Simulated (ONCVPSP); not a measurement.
Pseudopotential generation for rhodium: ONCV, LDA (Perdew-Zunger), scalar-relativistic.

- Element: rhodium (Rh)
- Generator: ONCVPSP 4.0.1
- Type: optimised norm-conserving Vanderbilt (ONCV)
- Functional: LDA (Perdew-Zunger)
- Relativity: scalar-relativistic
- Frozen core: [Ar] 3d10
- Valence charge: 17
- Reference configuration: 4s2 4p6 4d8 5s0.5 5p0.5
- Partial waves: 4s+5s: rc 1.85 bohr, ncon 4, nbas 8, qcut 5.3 1/bohr, 3 projectors, debl 2.7 Ha; 4p+5p: rc 2.00 bohr, ncon 4, nbas 8, qcut 7.3 1/bohr, 2 projectors; 4d: rc 2.10 bohr, ncon 3, nbas 7, qcut 7.8 1/bohr, 2 projectors, debl 3.8 Ha
- Local potential: polynomial inside 1.65 bohr (lpopt 4, dvloc0 0 Ha)
- Core correction: Teter function, fcfact 4.75, rcfact 1.35

All-electron outer shells of the reference configuration (LDA (Perdew-Zunger), scalar-relativistic, ld1.x):

```
shell  level (eV)  outermost node (bohr)  outermost maximum (bohr)
   3p     -483.43                   0.15                      0.34
   3d     -301.88                      –                      0.29
   4s      -83.45                   0.47                      0.88
   4p      -51.44                   0.47                      0.94
   4d       -7.02                   0.46                      1.15
   5s       -5.22                   1.19                      2.60
   5p       -1.49                   1.35                      3.69
```

(1) Estimate the cutoffs (Ha) at which the residual kinetic energy of the hardest occupied pseudo-wave falls to 1 and 0.1 mHa per electron.

(2) Does the potential have ghost states?

(3) Which valence shell sets the plane-wave cutoff?

## Answers

(1) 20 Ha and 24 Ha.

(2) No bound ghost flagged; no localised positive-energy state flagged.

(3) 4d: 20 Ha for 1 mHa per electron, against 17 Ha for 4p.

Its largest configuration-test error is +4.6 meV (4s2 4p6 4d7 5s1 5p0). 1 of 4 tests not solved or not reliable.

The ONCVPSP run behind this took 4.2 s (wall time) on one thread (processor not recorded).
